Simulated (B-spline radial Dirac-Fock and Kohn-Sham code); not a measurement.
**Ac³⁺ 4p3/2: cross section and angular parameters**

System: actinium as Ac³⁺, configuration [Xe] 4f14 5d10 6s2 6p6; threshold 934.6 eV (orbital energy of the model). Method: Dirac-Hartree-Slater photoionisation with a Latter tail; cross sections with all multipoles, angular parameters from the dipole term and its interference with E2. Computed with an atomic code on a B-spline grid.

| hν (eV) | σ (kb) | β | γ | δ |
| --- | --- | --- | --- | --- |
| 1000 | 156 | -0.149 | -0.243 | 0.174 |
| 1020 | 153 | -0.028 | -0.185 | 0.169 |
| 1253.6 | 123 | 0.666 | 0.244 | 0.098 |
| 1510 | 98.0 | 0.994 | 0.381 | 0.053 |
| 2000 | ? | ? | ? | ? |
| 2110 | 61.7 | 1.337 | 0.324 | 0.012 |
| 3120 | 32.8 | 1.558 | 0.097 | 0.000 |
| 4790 | 15.2 | 1.690 | -0.054 | 0.006 |
| 7610 | 5.92 | 1.754 | 0.086 | 0.018 |
| 8047.8 | 5.25 | 1.757 | 0.127 | 0.020 |
| 9090 | 4.03 | 1.762 | 0.236 | 0.023 |
| 13500 | 1.62 | 1.752 | 0.755 | 0.034 |

Problem. Give the values at 2000 eV.

Solution. σ = 66.8 kb, β = 1.295, γ = 0.348, δ = 0.016.
